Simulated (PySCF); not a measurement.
PySCF input (M06-L/def2-TZVPD):

```python
from pyscf import gto, scf, dft

mol = gto.M(
    atom='''
    P     0.00000000    0.00000000    0.00000000
    ''',
    basis='def2-tzvpd',
    charge=0,
    spin=3,
    symmetry='D2h',
    verbose=4,
)

mf = dft.UKS(mol, xc='m06l').density_fit(auxbasis='def2-universal-jkfit')
mf.grids.level = 4
mf.conv_tol = 1e-9
mf.max_cycle = 100
mf.max_memory = 1500
mf.kernel()
if not mf.converged:
    mf = mf.newton()
    mf.kernel(mf.make_rdm1())
mf.analyze()
```

Output:

```
PySCF version 2.14.0

[INPUT] verbose = 4
[INPUT] num. atoms = 1
[INPUT] num. electrons = 15
[INPUT] charge = 0
[INPUT] spin (= nelec alpha-beta = 2S) = 3
[INPUT] symmetry D2h subgroup None
[INPUT] Mole.unit = angstrom
[INPUT] Symbol           X                Y                Z      unit          X                Y                Z       unit  Magmom
[INPUT]  1 P      0.000000000000   0.000000000000   0.000000000000 AA    0.000000000000   0.000000000000   0.000000000000 Bohr   0.0

nuclear repulsion = 0
point group symmetry = SO3, use subgroup D2h
symmetry origin: [0. 0. 0.]
symmetry axis x: [1. 0. 0.]
symmetry axis y: [0. 1. 0.]
symmetry axis z: [0. 0. 1.]
num. orbitals of irrep Ag = 12
num. orbitals of irrep B1g = 3
num. orbitals of irrep B2g = 3
num. orbitals of irrep B3g = 3
num. orbitals of irrep Au = 1
num. orbitals of irrep B1u = 7
num. orbitals of irrep B2u = 7
num. orbitals of irrep B3u = 7
number of shells = 15
number of NR pGTOs = 69
number of NR cGTOs = 43
basis = def2-tzvpd
ecp = {}

******** <class 'pyscf.df.df_jk.DFSymAdaptedUKS'> ********
method = DFSymAdaptedUKS
initial guess = minao
damping factor = 0
level_shift factor = 0
DIIS = <class 'pyscf.scf.diis.CDIIS'>
diis_start_cycle = 1
diis_space = 8
diis_damp = 0
SCF conv_tol = 1e-09
SCF conv_tol_grad = None
SCF max_cycles = 100
direct_scf = False
number electrons alpha = 9  beta = 6
XC library pyscf.dft.libxc version 7.1.2
    S. Lehtola, C. Steigemann, M. J. T. Oliveira, and M. A. L. Marques,  SoftwareX 7, 1–5 (2018)
XC functionals = m06l
    Y. Zhao and D. G. Truhlar,  J. Chem. Phys. 125, 194101 (2006)
    Y. Zhao and D. G. Truhlar,  J. Chem. Phys. 125, 194101 (2006)
    Y. Zhao and D. G. Truhlar,  Theor. Chem. Acc. 120, 215 (2008)
radial grids:
    Treutler-Ahlrichs [JCP 102, 346 (1995); DOI:10.1063/1.469408] (M4) radial grids

becke partition: Becke, JCP 88, 2547 (1988); DOI:10.1063/1.454033
pruning grids: <function nwchem_prune>
grids dens level: 4
symmetrized grids: D2h
atomic radii adjust function: <function treutler_atomic_radii_adjust>
small_rho_cutoff = 0
Freeze 0 electrons in irreps []
    15 free electrons in irreps Ag B1g B2g B3g Au B1u B2u B3u
Set gradient conv threshold to 3.16228e-05
tot grids = 29080
init E= -341.153063594892
alpha HOMO (B2u) = -0.195453027467035  LUMO (Ag) = 0.0610736159260661
beta  HOMO (Ag) = -0.522288977442692  LUMO (B1u) = -0.195453027467046

WARN: HOMO -0.195453027467035 >= LUMO -0.195453027467046

WARN: alpha-B1u HOMO -0.195453027467046 > system LUMO -0.195453027467046

WARN: alpha-B2u HOMO -0.195453027467035 > system LUMO -0.195453027467046

WARN: alpha-B3u HOMO -0.195453027467038 > system LUMO -0.195453027467046

WARN: beta-B1u LUMO -0.195453027467046 < system HOMO -0.195453027467035

WARN: beta-B2u LUMO -0.195453027467035 < system HOMO -0.195453027467035

WARN: beta-B3u LUMO -0.19545302746704 < system HOMO -0.195453027467035

cycle= 1 E= -341.251888168071  delta_E= -0.0988  |g|= 0.103  |ddm|= 0.687
alpha HOMO (B3u) = -0.254147293720368  LUMO (Ag) = 0.0465268744536367
beta  HOMO (Ag) = -0.462239155743493  LUMO (B1u) = -0.1439221526344
  HOMO = -0.25414729372  LUMO = -0.143922152634  gap/eV = 2.99938
cycle= 2 E= -341.255735080956  delta_E= -0.00385  |g|= 0.0387  |ddm|= 0.178
alpha HOMO (B3u) = -0.236475948386145  LUMO (Ag) = 0.0579132394087605
beta  HOMO (Ag) = -0.438530446811626  LUMO (B1u) = -0.127531930864473
  HOMO = -0.236475948386  LUMO = -0.127531930864  gap/eV = 2.96452
cycle= 3 E= -341.256153431817  delta_E= -0.000418  |g|= 0.00938  |ddm|= 0.0587
alpha HOMO (B2u) = -0.236204183482511  LUMO (Ag) = 0.0605642616470448
beta  HOMO (Ag) = -0.437205961390145  LUMO (B1u) = -0.127759717097208
  HOMO = -0.236204183483  LUMO = -0.127759717097  gap/eV = 2.95092
cycle= 4 E= -341.25618850801  delta_E= -3.51e-05  |g|= 0.00092  |ddm|= 0.0234
alpha HOMO (B2u) = -0.236515274318236  LUMO (Ag) = 0.0609803621768279
beta  HOMO (Ag) = -0.43739937329708  LUMO (B1u) = -0.128406387086824
  HOMO = -0.236515274318  LUMO = -0.128406387087  gap/eV = 2.94179
cycle= 5 E= -341.256189996707  delta_E= -1.49e-06  |g|= 0.000254  |ddm|= 0.00679
alpha HOMO (B2u) = -0.236348973023233  LUMO (Ag) = 0.0611252133491895
beta  HOMO (Ag) = -0.437169716914411  LUMO (B1u) = -0.128303724585634
  HOMO = -0.236348973023  LUMO = -0.128303724586  gap/eV = 2.94006
cycle= 6 E= -341.256190052494  delta_E= -5.58e-08  |g|= 2.23e-05  |ddm|= 0.000865
alpha HOMO (B3u) = -0.236360578264176  LUMO (Ag) = 0.0611302183009332
beta  HOMO (Ag) = -0.437179537535336  LUMO (B1u) = -0.12831592872614
  HOMO = -0.236360578264  LUMO = -0.128315928726  gap/eV = 2.94004
cycle= 7 E= -341.256190052814  delta_E= -3.2e-10  |g|= 5.25e-07  |ddm|= 9.22e-05
alpha HOMO (B3u) = -0.23636066164145  LUMO (Ag) = 0.0611301392922474
beta  HOMO (Ag) = -0.437179632175095  LUMO (B1u) = -0.128316385108077
  HOMO = -0.236360661641  LUMO = -0.128316385108  gap/eV = 2.94003
Extra cycle  E= -341.256190052814  delta_E= -5.68e-14  |g|= 1.28e-07  |ddm|= 3.41e-06
converged SCF energy = -341.256190052814  <S^2> = 3.7528607  2S+1 = 4.0014301
**** SCF Summaries ****
Total Energy =                        -341.256190052814077
Nuclear Repulsion Energy =               0.000000000000000
One-electron Energy =                 -471.703125037118184
Two-electron Energy =                  130.446934984304136
Two-electron Coulomb Energy =          153.642563315778233
DFT Exchange-Correlation Energy =      -23.195628331474104
HOMO-LUMO gap [eV] =                     2.940034516001231
Wave-function symmetry = Au
alpha occupancy for each irrep:     Ag  B1g  B2g  B3g   Au  B1u  B2u  B3u
                                     3    0    0    0    0    2    2    2
beta  occupancy for each irrep:     Ag  B1g  B2g  B3g   Au  B1u  B2u  B3u
                                     3    0    0    0    0    1    1    1
**** MO energy ****
alpha MO #1 (Ag #1), energy= -76.7899074292047 occ= 1
alpha MO #2 (Ag #2), energy= -6.53781682658152 occ= 1
alpha MO #3 (B1u #1), energy= -4.65190071685106 occ= 1
alpha MO #4 (B2u #1), energy= -4.65190071685106 occ= 1
alpha MO #5 (B3u #1), energy= -4.65190071685105 occ= 1
alpha MO #6 (Ag #3), energy= -0.567646638894432 occ= 1
alpha MO #7 (B1u #2), energy= -0.236360661641456 occ= 1
alpha MO #8 (B2u #2), energy= -0.23636066164145 occ= 1
alpha MO #9 (B3u #2), energy= -0.23636066164145 occ= 1
alpha MO #10 (Ag #4), energy= 0.0611301392922474 occ= 0
alpha MO #11 (Ag #5), energy= 0.118332413237098 occ= 0
alpha MO #12 (Ag #6), energy= 0.118332413237102 occ= 0
alpha MO #13 (B1g #1), energy= 0.118332413237092 occ= 0
alpha MO #14 (B2g #1), energy= 0.11833241323709 occ= 0
alpha MO #15 (B3g #1), energy= 0.118332413237091 occ= 0
alpha MO #16 (B1u #3), energy= 0.25142134574257 occ= 0
alpha MO #17 (B2u #3), energy= 0.251421345742581 occ= 0
alpha MO #18 (B3u #3), energy= 0.251421345742576 occ= 0
alpha MO #19 (Ag #7), energy= 0.380804228038261 occ= 0
alpha MO #20 (Ag #8), energy= 0.380804228038265 occ= 0
alpha MO #21 (B1g #2), energy= 0.380804228038277 occ= 0
alpha MO #22 (B2g #2), energy= 0.380804228038257 occ= 0
alpha MO #23 (B3g #2), energy= 0.380804228038257 occ= 0
alpha MO #24 (Ag #9), energy= 0.496693801743987 occ= 0
alpha MO #25 (Au #1), energy= 1.31034705585922 occ= 0
alpha MO #26 (B1u #4), energy= 1.31034705585922 occ= 0
alpha MO #27 (B1u #5), energy= 1.31034705585922 occ= 0
alpha MO #28 (B2u #4), energy= 1.31034705585922 occ= 0
alpha MO #29 (B2u #5), energy= 1.31034705585922 occ= 0
alpha MO #30 (B3u #4), energy= 1.31034705585922 occ= 0
alpha MO #31 (B3u #5), energy= 1.31034705585922 occ= 0
alpha MO #32 (Ag #10), energy= 1.34111227148823 occ= 0
alpha MO #33 (Ag #11), energy= 1.34111227148824 occ= 0
alpha MO #34 (B1g #3), energy= 1.34111227148824 occ= 0
alpha MO #35 (B2g #3), energy= 1.34111227148824 occ= 0
alpha MO #36 (B3g #3), energy= 1.34111227148823 occ= 0
alpha MO #37 (B1u #6), energy= 1.49943763422344 occ= 0
alpha MO #38 (B2u #6), energy= 1.49943763422336 occ= 0
alpha MO #39 (B3u #6), energy= 1.49943763422336 occ= 0
alpha MO #40 (B1u #7), energy= 7.24292086605131 occ= 0
alpha MO #41 (B2u #7), energy= 7.24292086605136 occ= 0
alpha MO #42 (B3u #7), energy= 7.24292086605135 occ= 0
alpha MO #43 (Ag #12), energy= 13.0920772030873 occ= 0
beta  MO #1 (Ag #1), energy= -76.7738921628354 occ= 1
beta  MO #2 (Ag #2), energy= -6.52855297684684 occ= 1
beta  MO #3 (B1u #1), energy= -4.63443786268443 occ= 1
beta  MO #4 (B2u #1), energy= -4.63443786268443 occ= 1
beta  MO #5 (B3u #1), energy= -4.63443786268443 occ= 1
beta  MO #6 (Ag #3), energy= -0.437179632175095 occ= 1
beta  MO #7 (B1u #2), energy= -0.128316385108077 occ= 0
beta  MO #8 (B2u #2), energy= -0.128316385108076 occ= 0
beta  MO #9 (B3u #2), energy= -0.128316385108073 occ= 0
beta  MO #10 (Ag #4), energy= 0.0938088850249681 occ= 0
beta  MO #11 (Ag #5), energy= 0.158749649983893 occ= 0
beta  MO #12 (Ag #6), energy= 0.158749649983896 occ= 0
beta  MO #13 (B1g #1), energy= 0.158749649983884 occ= 0
beta  MO #14 (B2g #1), energy= 0.158749649983884 occ= 0
beta  MO #15 (B3g #1), energy= 0.158749649983885 occ= 0
beta  MO #16 (B1u #3), energy= 0.286529980541899 occ= 0
beta  MO #17 (B2u #3), energy= 0.286529980541911 occ= 0
beta  MO #18 (B3u #3), energy= 0.286529980541911 occ= 0
beta  MO #19 (Ag #7), energy= 0.490670255594496 occ= 0
beta  MO #20 (Ag #8), energy= 0.490670255594501 occ= 0
beta  MO #21 (B1g #2), energy= 0.490670255594509 occ= 0
beta  MO #22 (B2g #2), energy= 0.490670255594494 occ= 0
beta  MO #23 (B3g #2), energy= 0.490670255594493 occ= 0
beta  MO #24 (Ag #9), energy= 0.561633104445432 occ= 0
beta  MO #25 (Ag #10), energy= 1.38314673426443 occ= 0
beta  MO #26 (Ag #11), energy= 1.38314673426443 occ= 0
beta  MO #27 (B1g #3), energy= 1.38314673426443 occ= 0
beta  MO #28 (B2g #3), energy= 1.38314673426442 occ= 0
beta  MO #29 (B3g #3), energy= 1.38314673426442 occ= 0
beta  MO #30 (Au #1), energy= 1.47592315890926 occ= 0
beta  MO #31 (B1u #4), energy= 1.47592315890926 occ= 0
beta  MO #32 (B1u #5), energy= 1.47592315890926 occ= 0
beta  MO #33 (B2u #4), energy= 1.47592315890926 occ= 0
beta  MO #34 (B2u #5), energy= 1.47592315890926 occ= 0
beta  MO #35 (B3u #4), energy= 1.47592315890926 occ= 0
beta  MO #36 (B3u #5), energy= 1.47592315890926 occ= 0
beta  MO #37 (B1u #6), energy= 1.53244587093264 occ= 0
beta  MO #38 (B2u #6), energy= 1.53244587093255 occ= 0
beta  MO #39 (B3u #6), energy= 1.53244587093255 occ= 0
beta  MO #40 (B1u #7), energy= 7.27545602174048 occ= 0
beta  MO #41 (B2u #7), energy= 7.27545602174051 occ= 0
beta  MO #42 (B3u #7), energy= 7.27545602174051 occ= 0
beta  MO #43 (Ag #12), energy= 13.1348090749786 occ= 0
 ** Mulliken pop alpha/beta on meta-lowdin orthogonal AOs **
 ** Mulliken pop       alpha | beta **
pop of  0 P 1s        0.99999 | 0.99999
pop of  0 P 2s        0.99951 | 0.99983
pop of  0 P 3s        0.99835 | 0.99978
pop of  0 P 4s        0.00171 | 0.00033
pop of  0 P 5s        0.00033 | 0.00003
pop of  0 P 6s        0.00011 | 0.00004
pop of  0 P 2px       0.99998 | 0.99986
pop of  0 P 2py       0.99998 | 0.99986
pop of  0 P 2pz       0.99998 | 0.99986
pop of  0 P 3px       0.99970 | 0.00011
pop of  0 P 3py       0.99970 | 0.00011
pop of  0 P 3pz       0.99970 | 0.00011
pop of  0 P 4px       0.00017 | 0.00002
pop of  0 P 4py       0.00017 | 0.00002
pop of  0 P 4pz       0.00017 | 0.00002
pop of  0 P 5px       0.00009 | 0.00001
pop of  0 P 5py       0.00009 | 0.00001
pop of  0 P 5pz       0.00009 | 0.00001
pop of  0 P 6px       0.00005 | 0.00000
pop of  0 P 6py       0.00005 | 0.00000
pop of  0 P 6pz       0.00005 | 0.00000
pop of  0 P 3dxy      0.00000 | 0.00000
pop of  0 P 3dyz      0.00000 | 0.00000
pop of  0 P 3dz^2     0.00000 | 0.00000
pop of  0 P 3dxz      0.00000 | 0.00000
pop of  0 P 3dx2-y2    0.00000 | 0.00000
pop of  0 P 4dxy      0.00000 | 0.00000
pop of  0 P 4dyz      0.00000 | 0.00000
pop of  0 P 4dz^2     0.00000 | 0.00000
pop of  0 P 4dxz      0.00000 | 0.00000
pop of  0 P 4dx2-y2    0.00000 | 0.00000
pop of  0 P 5dxy      0.00000 | 0.00000
pop of  0 P 5dyz      0.00000 | 0.00000
pop of  0 P 5dz^2     0.00000 | 0.00000
pop of  0 P 5dxz      0.00000 | 0.00000
pop of  0 P 5dx2-y2    0.00000 | 0.00000
pop of  0 P 4f-3      0.00000 | 0.00000
pop of  0 P 4f-2      0.00000 | 0.00000
pop of  0 P 4f-1      0.00000 | 0.00000
pop of  0 P 4f+0      0.00000 | 0.00000
pop of  0 P 4f+1      0.00000 | 0.00000
pop of  0 P 4f+2      0.00000 | 0.00000
pop of  0 P 4f+3      0.00000 | 0.00000
In total             9.00000 | 6.00000
 ** Mulliken atomic charges   ( Nelec_alpha | Nelec_beta ) **
charge of  0P =     -0.00000  (     9.00000      6.00000 )
Dipole moment(X, Y, Z, Debye):  0.00000,  0.00000,  0.00000
```
